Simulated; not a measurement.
Reactions of C2H4BClO2 (`OC=CB(O)Cl`).

Computed with an electronic-structure code on PBE0-D4/def2-TZVP structures; ΔE is electronic, products minus reactants. CCSD(T)/CBS adds triple-zeta CCSD(T) − MP2 to the extrapolated MP2 energy (def2 sets, frozen cores). This one scheme is used for every species, atoms too. Double bonds are as drawn, so ΔE can hold a change between cis and trans. Functionals use def2-TZVPP. No spin–orbit coupling; open shells (•) take unrestricted orbitals. Spin–orbit coupling would lower the free atoms: a little for B, C, Cl, O. Elements past krypton have def2 core potentials. For I outer-core shells are correlated without core-valence functions, so the limit isn't a true one: a few kJ/mol of doubt a bond, and 10 to 20 or more in all where bonds break to atoms. Each species was taken in one conformer, which may not be the lowest.

```json
{"reaction": "`O/C=C/B(O)Cl` + `C=C[SiH2][SiH2]O` → `C=C[SiH2]B(O)Cl` + `O/C=C/[SiH2]O`", "r2SCAN-D4 (eV)": "0.48"}
{"reaction": "`O/C=C/B(O)Cl` + `CBS` → `OB(S)Cl` + `CB/C=C/O`", "r2SCAN-D4 (eV)": "0.39"}
{"reaction": "`O/C=C/B(O)Cl` + `C=CO[SiH2][SiH3]` → `C=COB(O)Cl` + `O/C=C/[SiH2][SiH3]`", "r2SCAN-D4 (eV)": "-0.05"}
{"reaction": "`O/C=C/B(O)Cl` → B• + 2 C• + Cl• + 4 H• + 2 O•", "r2SCAN-D4 (eV)": "44.45"}
{"reaction": "`O/C=C/B(O)Cl` + CH₃OH → `CO/C=C/O` + `OBCl`", "r2SCAN-D4 (eV)": "1.21"}
{"reaction": "`O/C=C/B(O)Cl` → `C=COB(O)Cl`", "r2SCAN-D4 (eV)": "-0.69"}
{"reaction": "`O/C=C/B(O)Cl` + `BC` → `OBCl` + `CB/C=C/O`", "r2SCAN-D4 (eV)": "-0.05"}
{"reaction": "`O/C=C/B(O)Cl` + HI → `O/C=C\\I` + `OBCl`", "r2SCAN-D4 (eV)": "0.81"}
```

Q: Give the CCSD(T)/CBS values in the same order. (Estimate.)

A: The calculation gave: 0.40, 0.38, -0.08, 43.94, 1.19, -0.77, -0.06, 0.70 eV.

Largest T1 diagnostic: 0.014, for B•.

Wall times of runs on species here (2 to 13 atoms): PBE0-D4/def2-TZVPP single point (16 runs), 0.35 to 4.8 s each; r2SCAN-D4/def2-TZVPP single point (16 runs), 0.8 to 7 s each; PBE0-D4/def2-TZVP relaxation (16 runs), 2 to 85 s each; PBE0-D4/def2-TZVP vibrational analysis (10 runs), 3.6 s to 3.8 min each; CCSD(T)/def2-TZVPP single point (16 runs), 0.8 s to 6.2 min each. They ran on 2 to 4 threads of various Arm Neoverse and Intel Xeon processors (where recorded). Some hosts were shared with other jobs. The program was a development build.
